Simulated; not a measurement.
Geometry optimisation of SiC₃.

```yaml
crystal:
  periodic: [false, false, false]
  atoms:
    - {symbol: Si, position_ang: [-0.108180, -1.577090, -0.164040]}
    - {symbol: C, position_ang: [0.449380, 0.040760, 0.612570]}
    - {symbol: C, position_ang: [-0.430850, 0.225340, -0.585060]}
    - {symbol: C, position_ang: [0.089650, 1.310990, 0.136530]}
basis:
  gaussian: {orbitals: def2-TZVP}
hamiltonian: {xc: pbe, dispersion: d4}
scf: {lower_state_search: "off"}
output: {orbitals: {seedname: orbitals}}
relax: {f_tol: 0.02, max_steps: 100}
```

```sh
$ dft run in.yaml --threads 4 --pin off --events-out ev --progress --plain --max-ram 3916MiB
```

It prints (some lines left out):

```
Functional definition: PBE
mean field -10974.80098263 eV, -403.3164971243 hartree, gradient 1.9e-6 eV, S^2 0.000000; 0 other end points of the search recorded, 0 dependent functions left out
relax step   1: F+E_penalty+E_count = -10974.90918983 eV  Δ(F+E_penalty+E_count) = +0.000e0 eV  max|allowed force component| = 2.290e0 eV/Å  Δτ_max = 0.0000 Å  (23 SCF iters, accepted)
mean field -10974.84720213 eV, -403.3181956596 hartree, gradient 3.4e-6 eV, S^2 0.000000; 0 other end points of the search recorded, 0 dependent functions left out
relax step   2: F+E_penalty+E_count = -10974.95534334 eV  Δ(F+E_penalty+E_count) = -4.615e-2 eV  max|allowed force component| = 1.037e0 eV/Å  Δτ_max = 0.0158 Å  (22 SCF iters, accepted)
mean field -10974.86268855 eV, -403.3187647749 hartree, gradient 2.3e-6 eV, S^2 0.000000; 0 other end points of the search recorded, 0 dependent functions left out
relax step   3: F+E_penalty+E_count = -10974.97080487 eV  Δ(F+E_penalty+E_count) = -1.546e-2 eV  max|allowed force component| = 4.758e-2 eV/Å  Δτ_max = 0.0142 Å  (22 SCF iters, accepted)
mean field -10974.86278916 eV, -403.3187684724 hartree, gradient 2.0e-6 eV, S^2 0.000000; 0 other end points of the search recorded, 0 dependent functions left out
relax step   4: F+E_penalty+E_count = -10974.97089397 eV  Δ(F+E_penalty+E_count) = -8.911e-5 eV  max|allowed force component| = 1.887e-2 eV/Å  Δτ_max = 0.0010 Å  (23 SCF iters, accepted)
Total energy: -10974.97092571 eV, -403.3227424174 hartree
Atom 0 at    -0.107626    -1.570486    -0.163316 Å, force     0.000006    -0.000862    -0.000155 eV/Å
Atom 1 at     0.444723     0.022759     0.606140 Å, force    -0.013330     0.006914    -0.017909 eV/Å
Atom 2 at    -0.428865     0.206230    -0.582449 Å, force     0.013704     0.001170     0.018873 eV/Å
Atom 3 at     0.091768     1.341497     0.139625 Å, force    -0.000380    -0.007222    -0.000809 eV/Å
Dipole moment:    -0.056274    -0.822774    -0.085642 e Å
Checks for a lower state left out: stability, starts, cluster_reference, orbital_swaps, neighbouring_geometries, increment
```

Hardware: 4 threads of Arm Neoverse V2 on a shared host. Wall time 2 s.

The structure comes from a short search, and lower isomers may exist.
